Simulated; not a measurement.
`O[Si](O)(O)O[SiH2]F` + `CN[SiH2]O` → `CN([SiH2]O)[SiH2]F` + `O[Si](O)(O)O`  (ligand exchange at the Si–O bond)

Isolated molecules relaxed with PBE0-D4/def2-TZVP; ΔE leaves out vibrations. CCSD(T)/CBS is the MP2 limit (def2-TZVPP, def2-QZVPP) plus CCSD(T) − MP2 in def2-TZVPP, frozen cores. This one scheme is used for every species. Functionals use def2-TZVPP. Each species was taken in one conformer, which may not be the lowest.

| species | ωB97M-V energy (Eh) |
| --- | --- |
| `O[Si](O)(O)O[SiH2]F` | -983.13973 |
| `CN[SiH2]O` | -461.84115 |
| `CN([SiH2]O)[SiH2]F` | -851.89001 |
| `O[Si](O)(O)O` | -593.07317 |

**Question.** Work out ΔE.

**Answer.** ΔE = (-851.89001) + (-593.07317) − (-983.13973) − (-461.84115) = 0.01770 Eh = +11.1 kcal/mol. CCSD(T)/CBS gives +11.2 kcal/mol.

Largest T1 diagnostic among the species: 0.012.

From BLYP to BHLYP (50 % exact exchange), in def2-TZVPP and without D4, ΔE moves by +1.2 kcal/mol. Leaving LDA and LC-ωPBE aside and taking each functional with its dispersion term where it has one, the values, not all of them listed here, spread over 4.2 kcal/mol, from revPBE-D4 to BHLYP-D4. LDA lies −1.4 kcal/mol from PBE without D4.

Wall-clock times of runs on species here: PBE0-D4/def2-TZVP vibrational analysis (3 runs), 2.4 to 4.1 min each. They ran on 2 threads of Arm Neoverse V2 (where recorded), plus one NVIDIA H100 GPU for one of the runs. Some shared hosts and GPUs; development build.
